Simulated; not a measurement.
A set of 12 reactions (ligand exchange), with CCSD(T)/CBS values in kJ/mol:

```json
{"reaction": "`O[SiH2]O[Si](F)(Cl)Cl` + `[OH][GeH3]` → `O[SiH2][O][GeH3]` + `O[Si](F)(Cl)Cl`", "ΔE": "2.1"}
{"reaction": "`[SiH3][CH]1[S][GeH2]1` + `NB[SeH]` → `NB[Se][SiH3]` + `[CH2]1[S][GeH2]1`", "ΔE": "-46.4"}
{"reaction": "`B[SiH]([SiH3])O[SiH3]` + `[SH][GeH3]` → `[SiH3][S][GeH3]` + `B[SiH](O)[SiH3]`", "ΔE": "40.7"}
{"reaction": "`N[Si](N)(O)O[SiH3]` + `CB(N)O` → `CB(N)O[SiH3]` + `N[Si](N)(O)O`", "ΔE": "16.0"}
{"reaction": "`[GaH2][CH]1BO1` + `CCN` → `CC[NH][GaH2]` + `B1CO1`", "ΔE": "-64.4"}
{"reaction": "`F[CH]([SiH3])[SnH3]` + CH₃NH₂ → `C[NH][SnH3]` + `FC[SiH3]`", "ΔE": "-13.6"}
{"reaction": "`O[SiH](O)/C=C/[SiH3]` + `[SiH3][GaH][SH]` → `[SiH3][S][GaH][SiH3]` + `C=C[SiH](O)O`", "ΔE": "-66.8"}
{"reaction": "`O[SiH2]CC[SiH3]` + `C=CCN` → `C=CCN[SiH3]` + `CC[SiH2]O`", "ΔE": "-60.5"}
{"reaction": "`O[SiH](O)O[SiH2]F` + `[OH][GeH2][OH]` → `[OH][GeH2][O][SiH](O)O` + `O[SiH2]F`", "ΔE": "-10.7"}
{"reaction": "`O=CB(O)O` + `CC(C)[TeH]` → `CC(C)[Te]B(O)O` + `C=O`", "ΔE": "-34.0"}
{"reaction": "`[SiH3][SiH2][GaH2]` + `OCCO` → `OCCO[SiH3]` + `[SiH3][GaH2]`", "ΔE": "-76.4"}
{"reaction": "`[CH3][AlH][C]1(O)BC1` + HBr → `[CH3][AlH][Br]` + `OC1BC1`", "ΔE": "-156.8"}
```

Isolated molecules relaxed with PBE0-D4/def2-TZVP; ΔE leaves out vibrations. CCSD(T)/CBS is the MP2 limit (def2-TZVPP, def2-QZVPP) plus CCSD(T) − MP2 in def2-TZVPP, frozen cores. This one scheme is used for every species. Functionals use def2-TZVPP. B3LYP here is the variant with VWN-RPA as its local correlation; programs differ in this. Elements past krypton have def2 core potentials. For Br, Ga, Ge, Se, Sn, Te outer-core shells are correlated without core-valence functions, which leaves a few kJ/mol of doubt a bond. Scalar relativity is left out up to krypton. One conformer a species, not always the lowest.

Give the mean, mean absolute and largest difference (level minus CCSD(T)/CBS, kJ/mol) for: PBE-D4, PBE0-D4, B3LYP-D4, ωB97X-V, ωB97M-V, PBE0, B3LYP, HF/def2-TZVPP, MP2/def2-TZVPP, SCS-MP2/def2-TZVPP, CCSD/def2-TZVPP, HF/def2-QZVPP, SCS-MP2/def2-QZVPP, HF/CBS(def2). (Estimate.)

Computed: 
```
             level  mean  mean absolute  largest
            PBE-D4   4.1            7.3     24.7
           PBE0-D4   2.1            4.5     18.0
          B3LYP-D4   1.2            2.1      6.5
           ωB97X-V   0.4            1.8      7.1
           ωB97M-V   0.9            2.1      7.5
              PBE0   1.7            4.5     17.2
             B3LYP   0.7            4.7     14.0
     HF/def2-TZVPP  -5.3           13.0    -52.3
    MP2/def2-TZVPP  -2.1            2.3     -7.8
SCS-MP2/def2-TZVPP  -1.9            3.6    -12.5
   CCSD/def2-TZVPP   0.2            2.9     -7.3
     HF/def2-QZVPP  -5.0           13.7    -51.0
SCS-MP2/def2-QZVPP  -2.3            3.8    -12.8
      HF/CBS(def2)  -5.0           13.8    -50.9
```

The largest T1 diagnostic in the set is 0.016, for `B1CO1` (customary mark 0.02).

CCSD(T)/CBS is a level of theory with its own doubt, and the functionals carry their triple-zeta basis error, so these figures describe this set and don't rank the functionals.

Wall times of runs on species here (2 to 16 atoms): PBE-D4/def2-TZVPP single point (48 runs), 0.4 to 63 s each on 2 to 4 threads, plus one NVIDIA H100 GPU for 6 of the runs; B3LYP-D4/def2-TZVPP single point (48 runs), 0.5 to 23 s each on 2 to 4 threads, plus one NVIDIA H100 GPU for 6 of the runs; wB97X-V/def2-TZVPP single point (48 runs), 0.95 to 22 s each on 2 to 4 threads, plus one NVIDIA H100 GPU for 6 of the runs; CCSD(T)/def2-QZVPP single point (6 runs), 6.5 to 39 s each on 2 to 4 threads, plus one NVIDIA H100 GPU for 3 of the runs; PBE0-D4/def2-TZVP relaxation (48 runs), 2.2 s to 4.6 min each on 2 to 4 threads, plus one NVIDIA H100 GPU for 6 of the runs; PBE0-D4/def2-TZVP vibrational analysis (38 runs), 3.5 s to 6.5 min each on 2 to 4 threads, plus one NVIDIA H100 GPU for 2 of the runs. They ran on various AMD EPYC, Arm Neoverse and Intel Xeon processors (where recorded). Some hosts and some GPUs were shared, so the times are rough. The program was a development build.
